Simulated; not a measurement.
Correlation energies from several functionals, in hartree. Species: Rn [Rn]; Ge2+ [Ar] 3d10 4s2; Ca10+ [Ne]; Mo [Kr] 4d5 5s1; Rn [Rn]. All-electron calculation, non-relativistic Kohn-Sham, r2SCAN, spin-polarised, spherical densities, point nucleus; meta-GGA in the generalised Kohn-Sham scheme. Program: a radial shooting solver on a logarithmic mesh with Libxc functionals. Every spin shell is full or empty, so the densities are truly spherical. Functionals are evaluated on that one density, not self-consistently.

| functional | Rn | Ge2+ | Ca10+ | Mo | Rn |
|---|---|---|---|---|---|
| PW92 | -8.9915 | -2.7684 | -1.0040 | -3.8160 | -8.9915 |
| VWN5 | -9.0270 | -2.7815 | -1.0088 | -3.8336 | -9.0270 |
| PZ | -9.0019 | -2.7649 | -1.0032 | -3.8086 | -9.0019 |
| Wigner | -4.6461 | -1.6038 | -0.54604 | -2.0735 | -4.6461 |
| Chachiyo | -8.8947 | -2.7280 | -0.99113 | -3.7600 | -8.8947 |
| PBE | -5.3257 | -1.4572 | -0.41554 | -2.0834 | -5.3257 |
| P86 | -5.9846 | -1.6577 | -0.51227 | -2.3643 | -5.9846 |
| AM05 | -8.4812 | -2.5529 | -0.90856 | -3.5438 | -8.4812 |
| OP (B88) | -4.5785 | -1.4269 | -0.46971 | -1.9306 | -4.5785 |
| revTPSS | -5.3689 | -1.4835 | -0.42655 | -2.1075 | -5.3689 |
| r2SCAN | -5.3618 | -1.4802 | -0.40696 | -2.1029 | -5.3618 |

Run times: 5 timed runs behind this took 0.12 to 0.33 s of wall time each (median 0.24 s), on one thread (processor not recorded).
